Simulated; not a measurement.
A nudged elastic band was laid between two geometries of C$_{2}$H$_{6}$ClFOSi (12 atoms, charge 0, multiplicity 1).

All numbers below come from RKS PBE-D4/def2-SVP.

```yaml
movable_images: 5
climbing_image: yes
spring: 5.0 eV/Å²
optimiser: quadratic models (default)
start_path: through a guess of the saddle point
force_threshold: 0.05 eV/Å
iteration_limit: 60
end_points: relaxed
```

First end point:

```xyz
12
Properties=species:S:1:pos:R:3
C 0.887 0.274 -1.475
Si 0.490 0.472 0.333
F -0.334 1.887 0.528
Cl 2.220 0.593 1.483
C -0.702 -0.834 1.001
O -1.937 -0.699 0.291
H 1.364 1.186 -1.885
H 1.569 -0.584 -1.637
H -0.058 0.082 -2.024
H -0.819 -0.760 2.110
H -0.314 -1.856 0.800
H -2.290 0.185 0.508
```

Last end point:

```xyz
12
Properties=species:S:1:pos:R:3
C 1.186 0.283 -1.565
Si 0.429 0.334 0.138
F -0.893 1.417 0.164
Cl 1.828 1.349 1.363
C -0.486 -1.153 0.655
O -1.742 -0.558 1.485
H 1.651 1.252 -1.832
H 1.980 -0.492 -1.586
H 0.420 0.009 -2.316
H -0.049 -1.884 1.359
H -2.494 -1.001 1.044
H -1.753 0.389 1.127
```

(1) Which bonds break or form, and what moves?

(2) Give the energies along the band, and the barrier.

(3) What is the geometry of the highest image?

Results:

(1) Bonds broken: C5–H11. Bonds formed: O6–H11.

(2) The run converged. The highest image is number 5 of 0 to 6, 3.23 eV above the first end and 0.17 eV above the last; the last end lies 3.06 eV above the first. The profile has 2 maxima (images 2, 5) with wells between them (image 3): this band takes more than one step, which may be the mechanism or a detour left from its start path. Neighbouring images differ by up to 2.9 eV, so the band resolves the path poorly. A vibrational analysis at the climbing image gives one clearly imaginary mode, 851i cm⁻¹: a first-order saddle point. The orbitals stay closed-shell, which can raise the energy where a bond breaks towards radicals; this wasn't checked here.

```tsv
image	path coordinate (Å)	energy (eV)	C5–H11 (Å)	O6–H11 (Å)
0	0.00	0.00	1.11	2.06
1	1.02	0.04	1.11	2.05
2	2.03	0.13	1.11	2.05
3	3.05	0.08	1.12	2.13
4	4.06	0.28	1.11	1.97
5	5.08	3.23	1.56	1.04
6	5.68	3.06	2.05	0.98
```

(3) 
```xyz
12
Properties=species:S:1:pos:R:3
C 1.144 0.270 -1.564
Si 0.399 0.379 0.138
F -0.874 1.482 0.142
Cl 1.812 1.279 1.406
C -0.502 -1.127 0.680
O -1.833 -0.524 1.589
H 1.634 1.222 -1.851
H 1.912 -0.530 -1.585
H 0.361 0.015 -2.305
H -0.049 -1.837 1.396
H -2.058 -1.094 0.749
H -1.870 0.410 1.240
```

Time of the run: 8.8 min on 2 threads of Intel(R) Xeon(R) Platinum 8259CL CPU @ 2.50GHz (Skylake/Cascade Lake) (shared host), peak memory 0.2 GiB.
